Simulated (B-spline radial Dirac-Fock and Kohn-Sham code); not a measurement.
## Electron momentum distribution of Fm⁸⁺: Compton profiles

System: the Fm⁸⁺ ion, configuration 1s2 2s2 2p6 3s2 3p6 3d10 4s2 4p6 4d10 4f14 5s2 5p6 5d10 5f6 6s2 6p6.

The run's input, task.json:

```json
{"items": [{
  "Z": 100,
  "q": 8,
  "cfg": [[1, 0, 2], [2, 0, 2], [2, 1, 6], [3, 0, 2], [3, 1, 6], [3, 2, 10], [4, 0, 2], [4, 1, 6], [4, 2, 10], [4, 3, 14], [5, 0, 2], [5, 1, 6], [5, 2, 10], [5, 3, 6], [6, 0, 2], [6, 1, 6]],
  "A": 257,
  "rrms": 5.8852,
  "do": ["scatter"],
  "s": [0.0, 0.05, 0.1, 0.15, 0.2, 0.25, 0.3, 0.35, 0.4, 0.45, 0.5, 0.6, 0.7, 0.8, 0.9, 1.0, 1.1, 1.2, 1.4, 1.6, 1.8, 2.0, 2.5, 3.0, 3.5, 4.0, 5.0, 6.0],
  "pz": [0, 0.1, 0.14, 0.19, 0.25, 0.35, 0.47, 0.64, 0.88, 1.2, 1.6, 2.2, 3.0, 4.2, 5.7, 7.7, 11.0, 14.0, 20.0, 27.0, 37.0],
  "hv_scatter": [1000, 5000, 8047.8, 17479.3, 30000, 50000, 100000, 1000000]
}]}
```

Command: `python xray_run.py task.json out`

Calculated with a radial finite-basis atomic code, using the impulse approximation on configuration-average Dirac-Fock orbitals. pz is in atomic units of momentum; subshell profiles are per electron, for a selection of subshells; open shells are spread over both j values by their weights.

```csv
pz,J total,J 1s1/2,J 2p1/2,J 3d3/2,J 6p3/2
0,8.104,0.00647,0.0111,0.0218,0.308
0.14,8.087,0.00647,0.0111,0.0218,0.308
0.19,8.073,0.00647,0.0111,0.0218,0.308
0.25,8.050,0.00647,0.0111,0.0218,0.308
0.35,7.995,0.00647,0.0111,0.0218,0.306
0.47,7.903,0.00647,0.0111,0.0218,0.303
0.64,7.717,0.00647,0.0111,0.0218,0.291
0.88,7.351,0.00647,0.0111,0.0218,0.258
1.2,6.738,0.00647,0.0111,0.0218,0.191
1.6,5.975,0.00646,0.0111,0.0218,0.104
2.2,5.135,0.00646,0.0111,0.0218,0.0342
3,4.307,0.00646,0.0111,0.0218,0.0233
4.2,3.123,0.00644,0.0111,0.0218,0.0140
5.7,2.235,0.00642,0.0111,0.0218,0.00340
7.7,1.682,0.00639,0.0111,0.0216,0.00253
11,1.047,0.00630,0.0110,0.0204,0.000742
14,0.6941,0.00620,0.0108,0.0183,0.000291
20,0.3549,0.00594,0.0100,0.0121,0.000194
27,0.1864,0.00556,0.00860,0.00597,4.12e-05
37,0.08749,0.00492,0.00617,0.00183,1.99e-05
```

J(0) = 8.104. The 6p3/2 subshell gives the largest part, 15 %.

Mean momentum ⟨p⟩ by subshell (a.u.): 1s1/2 132, 2s1/2 46.8, 2p1/2 60.3, 2p3/2 45.6, 3s1/2 22.8, 3p1/2 27.1, 3p3/2 22.7, 3d3/2 27.2, 3d5/2 26.0, 4s1/2 12.3, 4p1/2 13.8, 4p3/2 12.1, 4d3/2 13.6, 4d5/2 13.1, 4f5/2 14.5, 4f7/2 14.3, 5s1/2 6.40, 5p1/2 6.91, 5p3/2 6.09, 5d3/2 6.31, 5d5/2 6.08, 5f5/2 5.58, 5f7/2 5.48, 6s1/2 3.07, 6p1/2 3.22, 6p3/2 2.82.
